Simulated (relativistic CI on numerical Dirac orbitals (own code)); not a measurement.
# What each ingredient does to the levels of Fr⁷⁵⁺

Base calculation: Dirac-Coulomb-Breit CI, KLI orbitals optimised for each configuration, a model potential for QED, unscaled Slater integrals.

Configurations in the expansion (outside the closed core [Ne]): 3s², 3s3p, 3p², 3s3d, 3d², 3p3d, 3p4s, 3d4s, 3s4s, 3s4p, 3s4d, 3s4f, 3s5s, 3s5p, 3s5d, 4s². Levels of other configurations are missing.

Variants: (1) Breit term removed. Shifts of the energy above 3s² ¹S0, in eV, for the lowest level and the first level of each name with at least 55 % of one term (blank where a level changes its place among those of its configuration and J or its character, or is not in the variant):

```
    Level     Base    Δ(1)
  3s² ¹S0     0.00    0.00
3s3p ³P°0   183.03   -7.79
3s3p ³P°1   203.38   -7.07
  3p² ³P0   434.91  -15.75
3s3p ³P°2   990.34   +1.10
3s3p ¹P°1  1036.48   +0.65
  3p² ³P1  1223.97   -7.20
 3s3d ³D1  1252.63   +2.77
 3s3d ³D2  1273.90   +1.70
 3s3d ³D3  1427.95   +7.63
3p3d ³F°2  1448.75   -4.28
 3s3d ¹D2  1448.86   +6.76
  3p² ³P2  2039.39   +1.52
  3p² ¹S0  2063.80   +0.46
```

At this charge energies of transitions that change n are usually good to better than 1 %, and those within a shell (Δn = 0) to a few per cent.

Ionisation energy from the two ground configurations alone: base 10418.3 eV; Breit term removed 10429.8 eV. The NIST ASD value (theoretical) is 10420 eV.

LS names give the leading component of a level, which can be under half, so a name can repeat, a term be missing and a line seem to break the LS rules.

Of two timed runs behind this, the shorter took 0.37 s of wall time and the longer 0.7 s, on one thread (processor not recorded).
